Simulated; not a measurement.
Q: Isoelectronic series with 74 electrons, each ion in its NIST ground configuration. Calculated with a radial shooting solver on a logarithmic mesh with Libxc functionals: scalar-relativistic Kohn-Sham, PBE, spin-polarised, spherical densities, point nucleus; open shells are filled with parallel spins first (spin-orbit coupling, left out, can overturn this in heavy ions). Total energies (hartree) and orbital eigenvalues (eV) (* marks an orbital that is empty in some or all of the ions):

ion        configuration  E (hartree)   5d down*   6s down*      5d up     6s up*
W      [Xe] 4f14 5d4 6s2  -16142.5993    -2.9802    -4.7608    -5.3047    -6.2423
Ir3+       [Xe] 4f14 5d6  -17825.5340   -35.0728   -30.1898   -38.1298   -32.2142
Hg6+       [Xe] 4f14 5d6  -19613.2571   -87.2250   -69.6825   -90.8919   -71.9640
Bi9+       [Xe] 4f14 5d6  -21508.2742  -152.7774  -119.3743  -156.9616  -121.8869
Rn12+      [Xe] 4f14 5d6  -23513.9605  -230.3490  -178.5240  -235.0078  -181.2615
Ac15+      [Xe] 4f14 5d6  -25634.3058  -319.3067  -246.8690  -324.4166  -249.8321
U18+       [Xe] 4f14 5d6  -27873.9590  -419.3018  -324.3573  -424.8486  -327.5501
Am21+      [Xe] 4f14 5d6  -30238.3343  -530.1242  -411.0631  -536.0991  -414.4922
Cf24+      [Xe] 4f14 5d6  -32733.7720  -651.6418  -507.1547  -658.0396  -510.8288
Md27+      [Xe] 4f14 5d6  -35367.7635  -783.7714  -612.8836  -790.5893  -616.8139
Bh33+      [Xe] 4f14 5d6  -41089.1646  -1079.683  -854.6933  -1087.340  -859.1800
Ds36+      [Xe] 4f14 5d6  -44200.9102  -1243.422  -991.7517  -1251.500  -996.5454

Estimate the row of Rf30+ ([Xe] 4f14 5d6).

A: E (hartree) -38149.2683; 5d down* -926.4617; 6s down* -728.5861; 5d up -933.6988; 6s up* -732.7863.

Cost: 13 timed runs behind this took 0.3 to 0.34 s of wall time each (median 0.31 s), on one thread (processor not recorded).
